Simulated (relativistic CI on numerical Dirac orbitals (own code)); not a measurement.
Am I: what numerical and physical settings do to a radial Dirac CI calculation

Reference input:

```
atom Am  Z=95  charge=0  electrons=95
nucleus A=243  rms_radius_fm=5.9048
hamiltonian dirac-coulomb  breit=on  qed=on  c_scale=1
orbitals kli  potential=per-configuration
slater_scale 1
correlation none
mixing on
grid step=0.0125 r_max=323.6
scf mixing=0.4 start=green max_iterations=150 tolerance=2e-08 node_fill=0.05
configurations
  [Rn] 5f7 7s2
end
```

Computed lowest total energy -30409.69674 Ha, first excitation 21212.5 cm⁻¹, 29 SCF steps. Runs with settings changed; * marks those that are bad on purpose:

| Changed | Outcome | Lowest level | ΔE (Ha) | First excitation (cm⁻¹) | SCF steps | Message |
| --- | --- | --- | --- | --- | --- | --- |
| SCF tolerance 1e-10 | converged | 5f⁷ ⁸S°7/2 | 2.05e-08 | 21212.5 | 33 |  |
| SCF mixing 0.9 | converged | 5f⁷ ⁸S°7/2 | 2.57e-08 | 21212.5 | 31 |  |
| configuration list: overfill * | refused |  |  |  | 0 | configuration [Xe] 4f14 5d10 5f7 6s2 7s3: a shell holds more than 4l+2 electrons |
| Slater scale 0 * | converged | 5f⁷ ²F°7/2 | 0.211 | 7413.6 | 29 |  |

With so few configurations and no correlation, terms lie too far apart (by 10 to 50 % near neutrality), their order can be wrong, and levels of other configurations are missing.
